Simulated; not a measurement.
A set of 12 reactions (ligand exchange), with CCSD(T)/CBS values in kJ/mol:

```
                                                                                   reaction      ΔE
                                     `N[CH](F)[AlH][OH]` + `FBS` → `[OH][AlH][S]BF` + `NCF`  -161.0
                     `[NH2][Hf]([NH2])([Cl])[Cl]` + H–F → `[NH2][Hf]([NH2])([F])[Cl]` + HCl    -7.6
                                  `[GeH3][SiH]1CO1` + `[SiH3]S` → `[SiH3]S[SiH]1CO1` + GeH₄   -55.6
                                    `O=CO[SiH2][SiH3]` + `NCF` → `FCN[SiH2][SiH3]` + `O=CO`    41.3
                                        `NC[SiH2][SiH2]Cl` + NH₃ → `NC[SiH2]N` + `[SiH3]Cl`   -48.8
                                               `[InH2][B]1CN1` + HBr → `BrB1CN1` + `[InH3]`   -52.7
                                          `O[SiH2]OC[SiH3]` + H–F → `F[SiH2]OC[SiH3]` + H₂O   -50.3
                                    `[Br][Al]([Br])[Br]` + HCl → `[Cl][Al]([Br])[Br]` + HBr     1.7
                                     `C[Se][SiH](F)Cl` + `BCS` → `BCS[SiH](F)Cl` + `C[SeH]`   -27.7
`C[SiH2][B]([AlH2])[SiH3]` + `[SiH3]N[SiH3]` → `[AlH2][N]([SiH3])[SiH3]` + `C[SiH2]B[SiH3]`  -108.0
        `O[SiH](O)[O][AlH2]` + `O[SiH](O)[SiH3]` → `O[SiH]([SiH3])[O][AlH2]` + `O[SiH](O)O`    -0.3
                             `C[O][Ga]([CH3])[NH2]` + NH₃ → `[CH3][Ga]([NH2])[NH2]` + CH₃OH    22.4
```

Calculated with an electronic-structure code (gas phase, PBE0-D4/def2-TZVP geometries, no zero-point term in ΔE). CCSD(T)/CBS is the MP2 limit (def2-TZVPP, def2-QZVPP) plus CCSD(T) − MP2 in def2-TZVPP, frozen cores. This one scheme is used for every species. Functionals use def2-TZVPP. B3LYP here is the variant with VWN-RPA as its local correlation; programs differ in this. Elements past krypton have def2 core potentials. For Br, Ga, Ge, Hf, In, Se outer-core shells are correlated without core-valence functions, which leaves a few kJ/mol of doubt a bond. Scalar relativity is left out up to krypton. Each species was taken in one conformer, which may not be the lowest. Close contacts that the SMILES don't draw, and that count in the energies: F···Al 2.04 Å in `[OH][AlH][S]BF`; S···B 2.11 Å in `BCS[SiH](F)Cl`.

Q: Give the mean, mean absolute and largest difference (level minus CCSD(T)/CBS, kJ/mol) for: PBE-D4, r2SCAN-D4, PBE0-D4, B3LYP-D4, ωB97X-V, ωB97M-V, B2PLYP, PBE, PBE0, CCSD/def2-TZVPP, CCSD(T)/def2-TZVPP, MP2/def2-QZVPP, SCS-MP2/def2-QZVPP, MP2/CBS(def2). (Best estimate.)

A: the program gave:
| level | mean | mean absolute | largest |
| --- | --- | --- | --- |
| PBE-D4 | 2.4 | 8.2 | 19.0 |
| r2SCAN-D4 | -1.2 | 3.9 | -9.1 |
| PBE0-D4 | 1.3 | 4.9 | 12.6 |
| B3LYP-D4 | 0.7 | 4.2 | 16.2 |
| ωB97X-V | -0.8 | 3.3 | -12.6 |
| ωB97M-V | -2.0 | 3.5 | -9.4 |
| B2PLYP | -0.9 | 3.9 | -9.6 |
| PBE | 2.4 | 8.2 | 17.2 |
| PBE0 | 1.2 | 5.0 | 13.1 |
| CCSD/def2-TZVPP | -0.2 | 2.5 | -5.4 |
| CCSD(T)/def2-TZVPP | -0.5 | 1.8 | 3.8 |
| MP2/def2-QZVPP | -2.7 | 4.1 | -8.0 |
| SCS-MP2/def2-QZVPP | -2.4 | 3.2 | -10.6 |
| MP2/CBS(def2) | -2.4 | 4.0 | -7.9 |

The largest T1 diagnostic in the set is 0.016, for `O=CO` (customary mark 0.02).

CCSD(T)/CBS is a level of theory with its own doubt, and the functionals carry their triple-zeta basis error, so these figures describe this set and don't rank the functionals.

Wall-clock times of runs on species here (2 to 15 atoms): PBE-D4/def2-TZVPP single point (43 runs), 0.2 to 15 s each on 2 to 4 threads, plus one NVIDIA H100 GPU for one of the runs; B3LYP-D4/def2-TZVPP single point (43 runs), 0.25 to 11 s each on 2 to 4 threads, plus one NVIDIA H100 GPU for one of the runs; B97M-V/def2-TZVPP single point (33 runs), 0.45 to 19 s each on 2 to 4 threads, plus one NVIDIA H100 GPU for one of the runs; MP2/def2-QZVPP single point (29 runs), 5.5 to 44 s each on 2 to 4 threads, plus one NVIDIA H100 GPU for one of the runs; PBE0-D4/def2-TZVP relaxation (43 runs), 0.65 s to 2.1 min each on 2 to 4 threads, plus one NVIDIA H100 GPU for 2 of the runs; PBE0-D4/def2-TZVP vibrational analysis (33 runs), 0.8 s to 5.1 min each on 2 to 4 threads, plus one NVIDIA H100 GPU for 2 of the runs. They ran on various AMD EPYC, Arm Neoverse and Intel Xeon processors (where recorded). Some hosts and some GPUs were shared with other jobs. The program was a development build.
